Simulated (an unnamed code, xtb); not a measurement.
## C2H4AlB: which of two isomers lies lower

Structure a: `[BH]1C=[CH][AlH]1`, a singlet. Structure b: `[AlH2][C]1=CB1`, a singlet. Both are isolated molecules in the gas phase, relaxed with PBE0-D3(BJ)/def2-SVP; the shapes shown needn't be the lowest conformers.

a (Å):

```xyz
8

C    -0.8630   -0.9675   -0.3053
C    -0.2520    0.2692   -0.3266
Al   -1.9610    1.1567   -0.6409
B    -2.3128   -0.7229    0.1629
H    -2.9601   -1.4497    0.8757
H    -0.3157   -1.9194   -0.3955
H     0.8389    0.3784   -0.2495
H    -2.3449    2.4251   -1.5203
```

b (Å):

```yaml
atoms:
  - { symbol: C, position_ang: [-1.2321, 0.0486, -0.1820] }
  - { symbol: C, position_ang: [-1.0218, 1.0287, 0.7444] }
  - { symbol: Al, position_ang: [-2.1211, -1.5273, -0.8401] }
  - { symbol: B, position_ang: [-0.1792, 1.0984, -0.4386] }
  - { symbol: H, position_ang: [-3.3941, -1.3560, -1.7720] }
  - { symbol: H, position_ang: [-1.4981, -2.9503, -0.5154] }
  - { symbol: H, position_ang: [-1.4387, 1.2997, 1.7173] }
  - { symbol: H, position_ang: [0.6712, 1.5549, -1.1424] }
```

Energies in hartree; the thermal terms are from PBE0-D3(BJ)/def2-SVP harmonic frequencies (ideal gas, rigid rotor, one conformer each, 298.15 K, 1 atm) and include the zero-point energy:

|  | a | b |
| --- | --- | --- |
| E, CCSD(T)/def2-TZVP | −345.160783 | −345.167303 |
| zero-point energy | 0.049898 | 0.045969 |
| H(298 K) − E | 0.055753 | 0.052566 |
| G(298 K) − E | 0.022685 | 0.017664 |

**Question.** Work out ΔE, ΔE₀, ΔH and ΔG for a → b in kJ/mol (1 Eh = 2625.50 kJ/mol) and the equilibrium ratio [b]/[a].

**Answer.** 1. ΔE = −345.167303 − (−345.160783) = −0.006520 Eh = −17.12 kJ/mol.
2. ΔE₀ = ΔE + ΔZPE = −0.006520 + (−0.003929) Eh = −27.43 kJ/mol.
3. ΔH = ΔE + (−0.003187) Eh = −25.49 kJ/mol.
4. ΔG = ΔE + (−0.005021) Eh = −30.30 kJ/mol, so ΔS = (ΔH − ΔG)/T = +16.2 J/(mol K).
5. kT = 0.9442 mEh, so K = [b]/[a] = exp(−ΔG/kT) = exp(+12.22) ≈ 2.0 × 10^5.

Structure b is favoured at this temperature. An error of 4 kJ/mol in ΔG would change K by a factor of 5. Mirror images and further conformers aren't counted.

As drawn, b has 1 C–B, 1 Al–H in place of 1 Al–B, 1 C–H. Structure a has a 4-membered ring, b a 3-membered ring.

Other levels gave ΔE = −59.0 (GFN2-xTB); −83.6 (HF/STO-3G, GFN2-xTB geometries); −16.4 (r2SCAN-D4/def2-SVP, GFN2-xTB geometries); −18.6 (PBE0-D3(BJ)/def2-SVP); −43.1 (HF/def2-TZVP); −25.5 (MP2/def2-TZVP) kJ/mol. The correlated steps freeze 8 core orbitals. Programs: unnamed code, xtb 6.7.1.

Wall time of the runs with 8 atoms in the input: unnamed code (10 runs), 0.57 s to 3.7 min each. They ran on 2 threads of AMD EPYC (Zen 3). The hosts were shared, so the times are rough. The unnamed code was a development build.
